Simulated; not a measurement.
Coupled-cluster diagnostics for VOCl3 (VCl3O).

Geometry of the singlet (PBE0-D4/def2-SVP):

| atom | x (Å) | y (Å) | z (Å) |
| --- | --- | --- | --- |
| V1 | -0.045 | 0.021 | 0.072 |
| O2 | -0.824 | 0.384 | 1.334 |
| Cl3 | -0.357 | -2.047 | -0.318 |
| Cl4 | 2.012 | 0.424 | 0.435 |
| Cl5 | -0.786 | 1.217 | -1.523 |

Correlated methods freeze 21 core orbitals; core or outer-core shells of V are correlated, in sets that lack core-valence functions.

Q: Estimate the CCSD(T) correlation energy, the shares of MP2 and (T), T1 and the reference's ⟨S²⟩ for: charge 0, singlet, own geometry in def2-TZVP; and the rough time on 4 threads of Arm Neoverse V2 on a shared host.

A: 
| state | basis | correlation (eV) | MP2 share (%) | (T) share (%) | T1 | ⟨S²⟩ (pure) | wall time | remarks |
| --- | --- | --- | --- | --- | --- | --- | --- | --- |
| charge 0, singlet, own geometry | def2-TZVP | -38.924 | 98.8 | 7.1 | 0.030 | 0.00 (0.00) | 76 s | restricted SCF unstable |
Customary marks for T1 are 0.02 (closed shells), 0.045 (open shells) and about 0.05 (3d metals). T1 exceeds 0.02 in 1 of 1 rows and 0.045 in 0; the higher it lies, the less the single-reference result can be trusted.
